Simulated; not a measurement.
Q: Name a neutral molecule of C, F, O, Si and H with LUMO energy (B3LYP/def2-TZVPP) between 0.05 and 0.35 eV and LUMO energy (ωB97M-V/def2-TZVPP) between 1.55 and 1.85 eV (PBE0-D4/def2-TZVP geometry).

A: `O[SiH](F)C[SiH3]` (0.08 eV, 1.84 eV). Other molecules can fit too; these were computed, each in one conformer that needn't be the lowest.

B3LYP here is the variant with VWN-RPA as its local correlation; programs differ in this.

Wall-clock time of a run on this molecule: PBE0-D4/def2-TZVP relaxation, 72 s. It ran on 4 threads of Arm Neoverse V1. Shared host; development build.
